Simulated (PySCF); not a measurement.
# Hs⁶³⁺ (hassium, charge +63) across methods

[Kr] 4d9, 2D determinant. All numbers are calculated (PySCF 2.14, the spin-free X2C one-electron Hamiltonian (Gaussian nucleus), in an even-tempered Gaussian basis (18 s from 10 bohr⁻², ratio 2.5; 14 p from 13 bohr⁻², ratio 2.5; 8 d from 13 bohr⁻², ratio 2.5; 4 f from 62 bohr⁻², ratio 2.7; 3 g from 93 bohr⁻², ratio 2.7)).

```tsv
method	E (hartree)	mean ε 4p β (eV)	mean ε 4d α (eV)	mean ε 4d β (eV)	Σ⟨r²⟩ (bohr²)	⟨S²⟩
LDA	-39416.54	-5007.4	-4438.2	-4434.1	1.505	0.750
PBE0	-39440.47	-5027.7	-4451.7	-4447.1	1.505	0.750
UHF	-39431.72681	-5080.9	-4487.0	-4481.2	1.505	0.750
PBE	-39442.45	-5009.2	-4439.2	-4435.0	1.504	0.750
r2SCAN	-39440.05	-5018.7	-4443.1	-4438.2	1.505	0.750
```

Spin-orbit coupling, absent here, splits the open shell strongly.
